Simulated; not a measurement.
The argon ion Ar4+, 14 electrons, occupied as [Ne] 3s2 3p2 (the NIST ground configuration). Calculated with a radial shooting solver on a logarithmic mesh with Libxc functionals: scalar-relativistic Kohn-Sham, PBEsol, spin-polarised, spherical densities, finite nucleus; open shells are filled with parallel spins first; Fermi nuclear charge, rms radius 3.4274 fm.

Normalised radial functions P(r) = r R(r), r in bohr:

r          2p up
0.007247  0.0095
0.009213  0.0150
0.01171   0.0236
0.01489   0.0369
0.01878   0.0564
0.02387   0.0868
0.03035   0.1321
0.03858   0.1982
0.04904   0.2920
0.06234   0.4207
0.07862   0.5830
0.09995   0.7897
0.1271    1.0254
0.1615    1.2647
0.2053    1.4650
0.259     1.5709
0.3292    1.5432
0.4185    1.3581
0.532     1.0468
0.6763    0.6867
0.8529    0.3802
1.084     0.1632
1.378     0.0519
1.752     0.0112
2.228     0.0015
2.809     0.0001
3.571     0.0000
4.54      0.0000

2p up: eigenvalue -298.15 eV, 0 radial nodes, <r> = 0.375 bohr, 90 % of the charge inside 0.621 bohr.

The calculation behind this needed 0.07 s (wall time) on one thread (processor not recorded).
